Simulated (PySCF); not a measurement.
Input for PySCF:
```python
from pyscf import gto, scf, dft

mol = gto.Mole()
mol.atom = '''
    Cl    2.35678761   -0.31883422    0.01950333
    C     0.77529472   -0.67694562    0.18027512
    C    -0.39193325   -0.13280407    0.05323237
    Cl   -0.62979944    1.56052421   -0.45358792
    Cl   -1.86229222   -0.95589598    0.35167018
'''
mol.basis = 'sto-3g'
mol.spin = 1
mol.verbose = 4
mol.build()

mf = dft.UKS(mol)
mf.xc = 'wb97x'
mf.grids.atom_grid = (99, 590)
mf.grids.prune = None
mf.kernel()
```

### Question
What does this run give for the <S^2>, dipole moment, HOMO energy, Mulliken (on the basis functions themselves) charges in atom order, total energy, nuclear repulsion energy?

### Answer

```json
{
  "<S^2>": "0.773",
  "dipole_moment": "1.33 D",
  "HOMO energy": "-8.56 eV",
  "Mulliken (on the basis functions themselves) charges in atom order": "Cl1 0.04, C2 0.05, C3 0.02, Cl4 -0.07, Cl5 -0.03",
  "total_energy": "-1440.7074 Eh",
  "nuclear_repulsion_energy": "300.5605 Eh"
}
```

These values belong to the state on which the SCF converged, which isn't shown to be the lowest.
